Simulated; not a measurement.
Bk57+, configuration [Kr] 4d4.

All-electron calculation, scalar-relativistic Kohn-Sham, LB94 model potential, spin-polarised, spherical densities, finite nucleus; open shells are filled with parallel spins first (spin-orbit coupling, left out, can overturn this in heavy ions); Fermi nuclear charge, rms radius 5.82 fm (estimated from 0.836 A^(1/3) + 0.57 fm). Program: a radial shooting solver on a logarithmic mesh with Libxc functionals.

Energy parts (eV):
| part | energy |
|---|---|
| kinetic | 981165.32 |
| electron-nucleus | -1923259.32 |
| Hartree | 149347.25 |
(The LB94 potential has no energy functional, so no total or exchange-correlation energy is given.)

Orbitals (lengths in bohr, moments of r in powers of bohr; <r^-3> diverges for s and p1/2):
orbital  occ.  eigenvalue (eV)      <r^2>  <r^-3>
1s down     1        -135647.4  0.0002241       -
1s up       1        -135647.1  0.0002241       -
2s up       1        -28492.40   0.003318       -
2s down     1        -28490.55   0.003317       -
2p up       3        -23811.50   0.003053   60100
2p down     3        -23809.98   0.003052   60120
3s up       1        -9597.946    0.02085       -
3s down     1        -9596.176    0.02087       -
3p up       3        -8304.030    0.02262   15310
3p down     3        -8302.741    0.02263   15280
3d up       5        -7298.031    0.01874    1622
3d down     5        -7294.311    0.01876    1620
4s up       1        -4459.674    0.08356       -
4s down     1        -4451.074    0.08339       -
4p up       3        -3990.761    0.09389    5146
4p down     3        -3981.116    0.09375    5170
4d up       4        -3592.834    0.09359   540.5
4d down     0        -3583.958    0.09339   544.4

The highest occupied level is 4d up at -3592.8 eV. The density falls to 0.001 e/bohr^3 at r = 0.79 bohr.

The run behind this took 0.23 s (wall time) on one thread (processor not recorded).
